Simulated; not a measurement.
Reaction (redistribution): `[ZnH][O][SiH2]Br` + `B[SiH2]F` → `B[SiH2]Br` + `F[SiH2][O][ZnH]`

Program: an electronic-structure code. Geometries: PBE0-D4/def2-TZVP. ΔE: electronic, gas phase. CCSD(T)/CBS is the MP2 limit (def2-TZVPP, def2-QZVPP) plus CCSD(T) − MP2 in def2-TZVPP, frozen cores. For Br outer-core shells are correlated without core-valence functions, which leaves a few kJ/mol of doubt a bond. Scalar relativity is left out up to krypton. One conformer a species, not always the lowest.

```json
{"level": "HF/def2-TZVPP", "ΔE (kJ/mol)": "-17.4"}
{"level": "CCSD/def2-TZVPP", "ΔE (kJ/mol)": "-15.2"}
```

Question: What does CCSD(T)/CBS give? (An estimate is asked.)

Answer: Computed: -12.2 kJ/mol. The listed levels differ from it by -5.2, -3.0 kJ/mol.

Largest T1 diagnostic among the species: 0.015.

Leaving LDA and LC-ωPBE aside and taking each functional with its dispersion term where it has one, the values, not all of them listed here, spread over 4.8 kJ/mol, from B2PLYP to revPBE-D4. In def2-TZVPP, CCSD(T) changes the Hartree–Fock value by +3.4 kJ/mol (the triples alone add +1.2 kJ/mol) and MP2 by +3.1 kJ/mol.

Wall times of runs on species here (7 atoms): revPBE-D4/def2-TZVPP single point (4 runs), 0.85 to 2 s each; PBE0-D4/def2-TZVP vibrational analysis (4 runs), 31 s to 2.1 min each. They ran on 2 to 4 threads of various AMD EPYC, Arm Neoverse and Intel Xeon processors. The hosts were shared, so the times are rough. The program was a development build.
